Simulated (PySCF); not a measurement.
An unknown gives this computed stick spectrum. Computed with TDDFT wB97X-D/def2-SVPD, vertical, gas phase, core orbitals frozen in the response in PySCF 2.14.0, density-fitted response routines. Geometries: GFN2-xTB, one conformer each.

| state | E (eV) | f | main configurations (H = HOMO, L = LUMO) |
| --- | --- | --- | --- |
| S1 | 7.29 | 0.016 | H→L (75%), H-1→L (9%) |
| S2 | 7.36 | 0.0083 | H-1→L (72%), H→L (9%) |
| S3 | 7.78 | 0.020 | H→L+1 (80%) |
| S4 | 7.91 | 0.0016 | H-2→L (52%), H-1→L+1 (14%) |
| S5 | 8.03 | 0.0033 | H-3→L (42%), H→L+3 (16%) |
| S6 | 8.04 | 0.029 | H-1→L+1 (39%), H-2→L+1 (18%), H-2→L (13%) |
| S7 | 8.39 | 0.0006 | H→L+5 (33%), H→L+6 (22%) |
| S8 | 8.45 | 0.0031 | H-2→L+1 (41%) |

Triplets computed (Tamm–Dancoff): 7.04, 7.10, 7.47 eV.

Problem. Which structure fits? All have the formula CH12OSi4.
A. `[SiH3]O[SiH2]C([SiH3])[SiH3]`
B. `CO[Si@@H]([SiH3])[SiH2][SiH3]`
C. `CO[Si]([SiH3])([SiH3])[SiH3]`
D. `[SiH3]C[SiH2]O[SiH2][SiH3]`
E. `[SiH3]C[SiH2][SiH2]O[SiH3]`

Solution. A. Its S1, at 7.29 eV, is the highest among the candidates; the nearest of the others has S1 at 6.29 eV. S1 is HOMO→LUMO (75%), HOMO-1→LUMO (9%). Löwdin shares by element: HOMO carbon 25%, silicon 20% or more, oxygen 18% (atoms not listed hold the other 37%); LUMO silicon 50% (atoms not listed hold the other 50%). At the same level the other candidates give, for their lowest levels:
- `[SiH3]C[SiH2]O[SiH2][SiH3]`: 6.29 eV (f 0.017); 6.85 eV (f 0.005); 7.06 eV (f 0.030); 7.71 eV (f 0.009); 7.75 eV (f 0.026); T1 5.65 eV; HOMO -9.84, LUMO 1.05 eV
- `CO[Si@@H]([SiH3])[SiH2][SiH3]`: 5.51 eV (f 0.093); 5.93 eV (f 0.078); 6.56 eV (f 0.140); 6.88 eV (f 0.129); 7.00 eV (f 0.011); T1 4.91 eV; HOMO -9.47, LUMO 0.43 eV
- `CO[Si]([SiH3])([SiH3])[SiH3]`: 5.31 eV (f 0.022); 5.73 eV (f 0.049); 6.24 eV (f 0.012); 6.40 eV (f 0.055); 6.74 eV (f 0.130); T1 4.79 eV; HOMO -9.27, LUMO 0.58 eV
- `[SiH3]C[SiH2][SiH2]O[SiH3]`: 6.09 eV (f 0.017); 6.74 eV (f 0.001); 6.83 eV (f 0.027); 7.34 eV (f 0.081); 7.57 eV (f 0.001); T1 5.49 eV; HOMO -9.68, LUMO 0.92 eV

The values belong to the conformer `[SiH3:1][O:2][SiH2:3][CH:4]([SiH3:5])[SiH3:6]`: Si1–O2–Si3–C4 35°, O2–Si3–C4–Si5 -63°.

Run times: 5 timed runs behind this (TDDFT wB97X-D/def2-SVPD; inputs of 18 atoms) took 60 s to 1.7 min of wall time each (median 74 s), on one thread of various Arm Neoverse and Intel Xeon processors. The hosts were shared with other jobs.
